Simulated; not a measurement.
Og I, 118 electrons, occupied as [Rn] 5f14 6d10 7s2 7p6 (a chosen configuration; the ground configuration is not known).

Calculated with a radial shooting solver on a logarithmic mesh with Libxc functionals: Dirac Kohn-Sham, PBEsol, spin-unpolarised, spherical densities, point nucleus.

Energy parts (eV):
part                       energy
total                 -1501673.39
kinetic                2415410.82
electron-nucleus      -4416286.72
Hartree                 520430.79
exchange-correlation    -21228.28

Orbitals (lengths in bohr, moments of r in powers of bohr):
orbital	occ.	eigenvalue (eV)	<r>
1s1/2	2	-224790.4	0.008652
2s1/2	2	-47031.67	0.03559
2p1/2	2	-45543.09	0.02723
2p3/2	4	-30590.79	0.04197
3s1/2	2	-12752.61	0.09576
3p1/2	2	-12115.51	0.08839
3p3/2	4	-8458.628	0.1147
3d3/2	4	-7626.746	0.09745
3d5/2	6	-7057.941	0.1042
4s1/2	2	-3752.880	0.2061
4p1/2	2	-3454.802	0.2020
4p3/2	4	-2393.649	0.2493
4d3/2	4	-1983.892	0.2401
4d5/2	6	-1826.361	0.2520
4f5/2	6	-1290.974	0.2307
4f7/2	8	-1243.827	0.2362
5s1/2	2	-1038.502	0.4044
5p1/2	2	-905.4312	0.4102
5p3/2	4	-589.0675	0.5001
5d3/2	4	-411.6073	0.5224
5d5/2	6	-369.5318	0.5472
6s1/2	2	-222.7669	0.7990
6p1/2	2	-171.9485	0.8430
5f5/2	6	-156.4976	0.6067
5f7/2	8	-146.7232	0.6208
6p3/2	4	-96.2932	1.056
6d3/2	4	-38.9837	1.264
6d5/2	6	-32.0413	1.346
7s1/2	2	-27.8140	1.788
7p1/2	2	-14.7775	2.084
7p3/2	4	-5.4994	2.973

The highest occupied level is 7p3/2 at -5.499 eV. Summed over all electrons, <r^2> = 98.53 bohr^2, which gives a Langevin (diamagnetic) susceptibility term of -78 x 10^-6 cm^3/mol. The density falls to 0.001 e/bohr^3 at r = 4.86 bohr.

Run time: the run behind this took 0.32 s of wall time on one thread (processor not recorded).
